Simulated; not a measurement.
Calculated with an electronic-structure code (gas phase, PBE0-D4/def2-TZVP geometries, no zero-point term in ΔE). CBS: MP2 limit from def2 TZ/QZ plus the TZ coupled-cluster correction, frozen cores. This one scheme is used for every species. DFT in def2-TZVPP. B3LYP here is the variant with VWN-RPA as its local correlation; programs differ in this. Each species was taken in one conformer, which may not be the lowest.

`NC(S)C[SiH3]` + NH₃ → `NC(N)S` + `C[SiH3]`  (substitution at a C–C bond)

`NC(S)C[SiH3]`:

Z-matrix (Å, degrees):
```
C
S 1 1.820
C 1 1.529 2 107.3
N 1 1.446 2 109.4 3 -126.9
H 1 1.094 2 107.4 3 116.8
H 2 1.342 1 95.6 3 180.0
Si 3 1.888 1 115.6 2 60.7
H 3 1.096 1 109.7 2 -63.3
H 3 1.096 1 108.0 2 -178.9
H 4 1.015 1 110.2 2 -178.5
H 4 1.014 1 110.1 2 62.5
H 7 1.484 3 112.0 1 -77.9
H 7 1.488 3 109.5 1 43.6
H 7 1.489 3 108.9 1 162.1
```

NH₃:

Cartesian coordinates in Å:
```
N 0.276 0.023 -0.054
H 0.104 -0.311 0.886
H -0.200 0.912 -0.145
H -0.180 -0.624 -0.687
```

`NC(N)S`:

Z-matrix (Å, degrees):
```
C
N 1 1.435
S 1 1.852 2 103.4
N 1 1.436 2 114.2 3 -126.6
H 1 1.092 2 108.5 3 113.6
H 2 1.014 1 110.5 3 61.9
H 2 1.013 1 109.4 3 -179.2
H 3 1.342 1 96.0 2 -166.1
H 4 1.012 1 111.9 2 -169.2
H 4 1.014 1 111.1 2 69.8
```

`C[SiH3]`:

```xyz
8

C    -0.720    0.668   -0.100
Si    0.644   -0.598    0.090
H    -0.483    1.579    0.453
H    -1.667    0.277    0.278
H    -0.858    0.934   -1.151
H     1.934   -0.062   -0.425
H     0.321   -1.838   -0.666
H     0.829   -0.961    1.521
```

CCSD(T)/CBS gives +3.3 kcal/mol.

(1) Another level gave +1.6 kcal/mol. Which?
A. B3LYP/def2-TZVPP
B. CCSD(T)/def2-TZVPP
C. MP2/def2-TZVPP
D. revPBE-D4/def2-TZVPP

Largest T1 diagnostic among the species: 0.011.

Answers

(1) D. revPBE-D4 1.6, B3LYP -0.9, CCSD(T)/def2-TZVPP 2.7, MP2/def2-TZVPP 3.7 kcal/mol.

The D4 term adds +2.3 kcal/mol with B3LYP and +1.3 kcal/mol with PBE0; it sums over pairs of atoms, weighted by their polarisabilities, and B3LYP, whose exchange is more repulsive, gets the larger term. At CCSD(T), def2-SVP lies −2.0 kcal/mol from the extrapolated value and def2-TZVPP −0.6 kcal/mol. Leaving LDA and LC-ωPBE aside and taking each functional with its dispersion term where it has one, the values, not all of them listed here, spread over 1.3 kcal/mol, from B2PLYP to ωB97M-V. LDA lies +1.0 kcal/mol from PBE without D4.

CCSD(T)/CBS has its own doubt, a few kJ/mol and more with outer-core shells, so smaller differences from it don't rank the levels.

Wall-clock times of runs on species here (4 to 14 atoms): revPBE-D4/def2-TZVPP single point (4 runs), 0.56 to 3.1 s each; PBE0-D4/def2-TZVPP single point (4 runs), 0.46 to 4.5 s each; PBE-D4/def2-TZVPP single point (4 runs), 0.75 to 3.8 s each; B97M-V/def2-TZVPP single point (4 runs), 1.2 to 12 s each; PBE0-D4/def2-TZVP relaxation (4 runs), 2.4 to 39 s each; PBE0-D4/def2-TZVP vibrational analysis (4 runs), 7.5 s to 3.6 min each. They ran on 2 to 4 threads of various AMD EPYC and Arm Neoverse processors (where recorded). Some hosts were shared, and the program was a development build.
